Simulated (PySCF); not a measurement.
B2H4. Atoms are numbered in the order given.

```xyz
6

B      0.0000     0.0000     0.8133
B      0.0000     0.0000    -0.8133
H     -0.7166     0.7166     1.4496
H      0.7166    -0.7166     1.4496
H     -0.7166    -0.7166    -1.4496
H      0.7166     0.7166    -1.4496
```

The structure is a stationary point at B3LYP-D3(BJ)/def2-TZVP.

These are PBE0/def2-TZVPD (PySCF) values and carry that method's errors.

Mulliken values depend strongly on the basis, most of all with diffuse functions as here. ESP charges are fitted to the potential on shells at 1.4 to 2.0 van der Waals radii. Atomic charges (e):

| atom | meta-Löwdin | Mulliken | IAO | ESP fit |
|---|---|---|---|---|
| B1 | -0.09 | -0.10 | -0.09 | 0.13 |
| B2 | -0.09 | -0.10 | -0.09 | 0.13 |
| H3 | 0.04 | 0.05 | 0.04 | -0.07 |
| H4 | 0.04 | 0.05 | 0.04 | -0.07 |
| H5 | 0.04 | 0.05 | 0.04 | -0.07 |
| H6 | 0.04 | 0.05 | 0.04 | -0.07 |
